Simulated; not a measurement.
Effect of the nuclear size on neutral darmstadtium, [Rn] 5f14 6d9 7s1. Method: Dirac Kohn-Sham, LDA (Slater exchange, Perdew-Wang correlation), spin-unpolarised, spherical densities, finite nucleus; open shells fill j = l - 1/2 first; Fermi nuclear charge, rms radius 6.05 fm; computed with a radial shooting solver on a logarithmic mesh with Libxc functionals. The rms radius is varied about that value; shifts are against it.

rms radius (fm)  total energy shift (eV)  density at nucleus (e/bohr^3)  1s1/2 shift (meV)  2s1/2 shift (meV)  6s1/2 shift (meV)  6p1/2 shift (meV)  7s1/2 shift (meV)  6d5/2 shift (meV)  7p1/2 (empty) shift (meV)
5.1625                              -606                      3.341e+07            -218000             -45400               -219              -29.0              -22.4               4.11                     -0.724
5.4833                              -389                      3.168e+07            -140000             -29100               -140              -18.7              -14.4               2.64                     -0.466
6.0522                                 0                      2.903e+07              0.000              0.000              0.000              0.000              0.000              0.000                      0.000
6.2822                               159                      2.809e+07              57100              11900               57.1               7.64               5.86              -1.08                      0.192
7.2142                               809                      2.485e+07             291000              60400                290               39.1               29.8              -5.48                      0.984

Slopes of the eigenvalues against <r^2> in GHz/fm^2, as finite differences over the two radii next to the reference (eigenvalue slopes, not the field-shift constants of lines): 1s1/2 5070000, 2s1/2 1050000, 6s1/2 5070, 6p1/2 677, 7s1/2 521, 6d5/2 -95.5, 7p1/2 (empty) 16.9.

Run times: 5 timed runs behind this needed 0.22 to 0.26 s of wall time each (median 0.23 s), on one thread (processor not recorded).
